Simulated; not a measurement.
Computed with an electronic-structure code on PBE0-D4/def2-TZVP structures; ΔE is electronic, products minus reactants. CBS: MP2 limit from def2 TZ/QZ plus the TZ coupled-cluster correction, frozen cores. This one scheme is used for every species. Elements past krypton have def2 core potentials. For Te outer-core shells are correlated without core-valence functions, which leaves a few kJ/mol of doubt a bond. One conformer a species, not always the lowest.

`C#CC[TeH]` + `C[SiH2]O` → `O[SiH2]C[TeH]` + `C#CC`  (formal exchange of groups at a Te–C bond)

`C#CC[TeH]`:

```xyz
8

C     1.252    0.015   -1.763
C     0.409   -0.064   -0.912
C    -0.574   -0.145    0.134
Te    0.332    0.509    1.997
H     1.991    0.080   -2.527
H    -1.423    0.508   -0.064
H    -0.919   -1.168    0.280
H    -1.068    0.266    2.856
```

`C[SiH2]O`:

Z-matrix (Å, degrees):
```
C
Si 1 1.863
H 1 1.093 2 111.0
H 1 1.094 2 110.2 3 119.8
H 1 1.093 2 111.5 3 -120.7
O 2 1.652 1 112.6 3 57.7
H 2 1.492 1 108.9 3 -179.5
H 2 1.483 1 110.6 3 -59.4
H 6 0.957 2 117.7 1 68.6
```

`O[SiH2]C[TeH]`:

```xyz
10

O    -0.514    1.250    1.424
Si    0.412    0.960    0.097
C     0.648   -0.879   -0.149
Te   -1.272   -1.849   -0.246
H    -1.321    0.729    1.475
H     1.705    1.643    0.353
H    -0.202    1.500   -1.149
H     1.137   -1.329    0.718
H     1.215   -1.143   -1.042
H    -1.810   -0.883   -1.483
```

`C#CC`:

```xyz
7

C    -1.655    0.387   -0.026
C    -0.487    0.114   -0.008
C     0.924   -0.216    0.015
H    -2.691    0.629   -0.042
H     1.496    0.479   -0.605
H     1.320   -0.166    1.032
H     1.094   -1.226   -0.365
```

| species | CCSD(T)/CBS(def2) energy (Eh) |
| --- | --- |
| `C#CC[TeH]` | -384.20943 |
| `C[SiH2]O` | -405.96945 |
| `O[SiH2]C[TeH]` | -673.68870 |
| `C#CC` | -116.49627 |

(1) Work out ΔE.

Largest T1 diagnostic among the species: 0.011.

## Answers

(1) ΔE = (-673.68870) + (-116.49627) − (-384.20943) − (-405.96945) = -0.00609 Eh = -16.0 kJ/mol.

In def2-TZVPP, CCSD(T) changes the Hartree–Fock value by −5.0 kJ/mol (the triples alone add −0.9 kJ/mol) and MP2 changes it by −4.1 kJ/mol. The D4 term adds −4.3 kJ/mol with B3LYP and −2.3 kJ/mol with PBE0; it sums over pairs of atoms, weighted by their polarisabilities, and B3LYP, whose exchange is more repulsive, gets the larger term.

B3LYP here is the variant with VWN-RPA as its local correlation; programs differ in this.

Wall-clock times of runs on species here (7 to 10 atoms): PBE0-D4/def2-TZVPP single point (4 runs), 0.75 to 2.7 s each; PBE0-D4/def2-TZVP relaxation (4 runs), 4.9 to 77 s each; CCSD(T)/def2-TZVPP single point (4 runs), 7 s to 2.3 min each; PBE0-D4/def2-TZVP vibrational analysis (3 runs), 21 s to 2.1 min each. They ran on 2 to 4 threads of Arm Neoverse V1 or Arm Neoverse V2 (where recorded). Some hosts were shared, so the times are rough. The program was a development build.
